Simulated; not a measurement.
Reactions of `OC[SiH2]O[SiH3]`.

Calculated with an electronic-structure code (gas phase, PBE0-D4/def2-TZVP geometries, no zero-point term in ΔE). CCSD(T)/CBS adds triple-zeta CCSD(T) − MP2 to the extrapolated MP2 energy (def2 sets, frozen cores). This one scheme is used for every species. Double bonds are as drawn, so ΔE can hold a change between cis and trans. def2 core potentials past Kr. For As, Br, In outer-core shells are correlated without core-valence functions, which leaves a few kJ/mol of doubt a bond. Scalar relativity is left out up to krypton. One conformer a species, not always the lowest.

**Question.** Order these by ΔE at CCSD(T)/CBS, lowest first. (Estimate.)
A. `OC[SiH2]O[SiH3]` + `C/C(Br)=C\F` → `[SiH3]O[SiH2]Br` + `C/C(=C/F)CO`
B. `OC[SiH2]O[SiH3]` + `BrC1CO1` → `OC[SiH2]Br` + `[SiH3]OC1CO1`
C. `OC[SiH2]O[SiH3]` + `O[SiH2]OC[SiH3]` → `O[SiH2][SiH2]O[SiH3]` + `OCOC[SiH3]`
D. `OC[SiH2]O[SiH3]` + `OC[AsH2]` → `OC[SiH2][AsH2]` + `OCO[SiH3]`
E. `OC[SiH2]O[SiH3]` + PH₃ → `[SiH3]P` + `OC[SiH2]O`
F. `OC[SiH2]O[SiH3]` + `BNCC=C` → `BN([SiH3])CC=C` + `OC[SiH2]O`
G. `OC[SiH2]O[SiH3]` + `NCSCF` → `FC[SiH2]O[SiH3]` + `NCSCO`
H. `OC[SiH2]O[SiH3]` + `[NH2][In]([OH])[SH]` → `[NH2][In]([SH])[O][SiH3]` + `OC[SiH2]O`

**Answer.** A (-1.55 eV), G (-0.10 eV), H (+0.02 eV), B (+0.14 eV), F (+0.77 eV), E (+0.93 eV), D (+1.02 eV), C (+1.54 eV).

Largest T1 diagnostic: 0.015, for `[NH2][In]([OH])[SH]`.

Wall times of runs on species here (4 to 16 atoms): PBE0-D4/def2-TZVP relaxation (23 runs), 2.5 s to 3.7 min each on 2 to 4 threads, plus one NVIDIA H100 GPU for 2 of the runs; PBE0-D4/def2-TZVP vibrational analysis (14 runs), 8.5 s to 4 min each on 2 to 4 threads, plus one NVIDIA H100 GPU for one of the runs. They ran on various AMD EPYC and Arm Neoverse processors (where recorded). Some hosts and some GPUs were shared, and the program was a development build.
